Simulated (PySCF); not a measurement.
Löwdin shares of the frontier orbitals

Species: ZnMe2(tmeda), C8H22N2Zn (singlet state).
Geometry (PBE0-D3(BJ)/def2-SVP, Å), atoms numbered from 1 in this order:
```
atom  x, y, z in Å
Zn1    1.120    0.007    0.796
C2     0.522   -0.011    2.707
H3    -0.573    0.000    2.860
H4     0.916    0.857    3.267
H5     0.898   -0.903    3.240
C6     2.730    0.039   -0.395
H7     2.511    0.054   -1.479
H8     3.381   -0.838   -0.228
H9     3.362    0.923   -0.194
N10   -0.348    1.479   -0.255
C11   -1.224    2.078    0.737
C12    0.443    2.496   -0.926
C13   -1.073    0.640   -1.200
C14   -1.468   -0.701   -0.605
N15   -0.316   -1.508   -0.226
C16    0.344   -2.107   -1.372
C17   -0.668   -2.521    0.753
H18   -1.931    2.799    0.277
H19   -0.622    2.603    1.492
H20   -1.798    1.308    1.265
H21   -0.189    3.208   -1.495
H22    1.160    2.022   -1.610
H23    1.018    3.065   -0.182
H24   -0.422    0.480   -2.073
H25   -1.982    1.151   -1.581
H26   -2.122   -1.240   -1.323
H27   -2.072   -0.535    0.300
H28   -0.311   -2.839   -1.887
H29    1.260   -2.618   -1.045
H30    0.649   -1.337   -2.092
H31   -1.404   -3.249    0.355
H32    0.235   -3.073    1.053
H33   -1.080   -2.044    1.652
```

Method: TDDFT PBE0/def2-SVPD, vertical, gas phase, core orbitals frozen in the response in PySCF 2.14.0, density-fitted response routines.

Kohn–Sham orbitals with the atoms that hold most of them (Löwdin shares over 4%, at most four atoms; ? is withheld):

```json
{"orbital": "LUMO+2", "ε (eV)": "0.95", "atoms": "Zn1 14%, H24 7%, H27 7%, H20 7%"}
{"orbital": "LUMO+1", "ε (eV)": "0.82", "atoms": "Zn1 11%, C12 9%, C17 9%, H21 7%"}
{"orbital": "LUMO", "ε (eV)": "?", "atoms": "C13 7%, C14 7%, C16 6%, C11 6%"}
{"orbital": "HOMO", "ε (eV)": "-5.80", "atoms": "?"}
{"orbital": "HOMO-1", "ε (eV)": "-6.26", "atoms": "?"}
{"orbital": "HOMO-2", "ε (eV)": "-7.16", "atoms": "N10 28%, N15 27%, Zn1 5%, C12 4%"}
{"orbital": "HOMO-3", "ε (eV)": "-8.58", "atoms": "N15 14%, N10 14%, Zn1 10%, C2 8%"}
```

Problem. Give the leading atoms of the HOMO.

Solution. C6 (bonded to Zn and 3 H) 29%; C2 (bonded to Zn and 3 H) 28%; Zn1 (bonded to 2 C and 2 N) 17%; H7 (bonded to C) 4%. By element: carbon 57% or more, zinc 17%, hydrogen 4% or more.

Problem. Which atoms hold the HOMO-1, and with what shares?

Solution. C2 (bonded to Zn and 3 H) 17%; Zn1 (bonded to 2 C and 2 N) 16%; C6 (bonded to Zn and 3 H) 16%; N15 (bonded to 3 C and Zn) 11%. By element: carbon 33% or more, zinc 16%, nitrogen 11% or more.

Problem. What is the LUMO energy, and the HOMO–LUMO gap?

Solution. ε(LUMO) = 0.34 eV; the gap is 6.15 eV (0.2259 hartree).

Problem. The HOMO–LUMO gap is 6.15 eV. Where does the response calculation put the lowest singlet, and from which orbitals?

Solution. S1 is at 5.30 eV (f = 0.043), 0.85 eV below the gap, made of HOMO→LUMO (95%). Without the coupling terms of the response equations the lowest excitation would equal the gap.

Problem. One configuration dominates each of S1, S2, S3 and S6. Which, and how do the shares of the two leading atoms of either orbital change from the occupied to the empty one?

Solution. 
- S1 (5.30 eV, f 0.043), HOMO→LUMO (95%): C6 29% → at most 7%, C2 28% → at most 7%, C13 at most 5% → 7%, C14 at most 5% → 7%; the Löwdin share of zinc is 17% in HOMO and at most 7% in LUMO
- S2 (5.67 eV, f 0.0069), HOMO-1→LUMO (76%): C2 17% → at most 7%, Zn1 16% → at most 7%, C13 at most 12% → 7%, C14 at most 12% → 7%; the Löwdin share of zinc is 16% in HOMO-1 and at most 7% in LUMO
- S3 (5.75 eV, f 0.0002), HOMO→LUMO+1 (87%): C6 29% → at most 7%, C2 28% → at most 7%, Zn1 17% → 11%, C12 at most 5% → 9%; the Löwdin share of zinc is 17% in HOMO and 11% in LUMO+1
- S6 (6.17 eV, f 0.0008), HOMO-1→LUMO+1 (91%): C2 17% → at most 7%, Zn1 16% → 11%, C12 at most 12% → 9%; the Löwdin share of zinc is 16% in HOMO-1 and 11% in LUMO+1

Löwdin shares depend on the basis, the more so with diffuse functions.

The TDDFT PBE0/def2-SVPD run behind this (33 atoms in its input) needed 2.3 min of wall time on 2 threads of Intel Xeon 6975P-C, with a peak memory of 3.3 GiB. The host was shared with other jobs.
